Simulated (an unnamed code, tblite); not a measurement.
Forces on [Os(CN)6]4- (OsC6N6⁴⁻) at its PBE-D4/def2-SVP geometry. Charge -4, multiplicity 1.

In the def2 sets Os takes a core potential; there is no spin–orbit coupling. The xTB rows come from tblite. A multiply charged anion in the gas phase is held together partly by the finite basis. A triplet lies near this restricted singlet, and broken spin symmetry wasn't tried. At r2SCAN-D4/def2-TZVPD the highest occupied level of the charge -4 singlet lies above zero (up to 9.17 eV). The electron is either unbound and held by the finite basis, or the level is raised by self-interaction error. At PBE0-D4/def2-TZVPD a triplet of charge -4 lies 2.36 eV below the restricted singlet, each at its own geometry.

GFN1-xTB (tblite), largest force 2.17 eV/Å:

```xyz
13
positions Å, forces eV/Å
Os    0.000    0.000    0.000    0.000    0.000    0.001
C    -1.985    0.079    0.678   -1.553    0.061    0.530
N    -3.117    0.123    1.065    2.053   -0.081   -0.701
C     1.985   -0.079   -0.678    1.553   -0.062   -0.531
N     3.117   -0.123   -1.065   -2.053    0.081    0.702
C    -0.221    1.900   -0.866   -0.172    1.486   -0.678
N    -0.346    2.983   -1.359    0.228   -1.965    0.896
C     0.221   -1.900    0.866    0.173   -1.487    0.677
N     0.346   -2.983    1.359   -0.228    1.965   -0.895
C    -0.646   -0.890   -1.788   -0.505   -0.696   -1.399
N    -1.015   -1.397   -2.808    0.668    0.920    1.850
C     0.646    0.890    1.788    0.506    0.696    1.399
N     1.015    1.397    2.808   -0.669   -0.920   -1.849
```

GFN2-xTB (tblite), largest force 1.66 eV/Å:

```
Os 0.000 0.000 0.001
C -1.002 0.039 0.342
N 1.566 -0.062 -0.535
C 1.002 -0.040 -0.343
N -1.566 0.062 0.536
C -0.111 0.959 -0.437
N 0.174 -1.499 0.683
C 0.112 -0.959 0.436
N -0.174 1.499 -0.683
C -0.326 -0.449 -0.903
N 0.510 0.702 1.411
C 0.327 0.449 0.902
N -0.510 -0.702 -1.411
```

r2SCAN-D4/def2-TZVPD (unnamed code), largest force 1.65 eV/Å:

```
Os 0.000 0.000 0.001
C -1.152 0.045 0.393
N 1.563 -0.062 -0.534
C 1.152 -0.046 -0.394
N -1.563 0.062 0.535
C -0.127 1.102 -0.503
N 0.173 -1.496 0.682
C 0.129 -1.102 0.502
N -0.174 1.496 -0.681
C -0.374 -0.516 -1.038
N 0.509 0.701 1.408
C 0.376 0.516 1.037
N -0.509 -0.701 -1.408
```

Wall-clock times with 13 atoms in the input: r2SCAN-D4/def2-TZVPD single point in the unnamed code, 14 s on 6 threads, on Intel Xeon at 2.7 GHz. The hosts were shared with other jobs. The unnamed code was a development build.
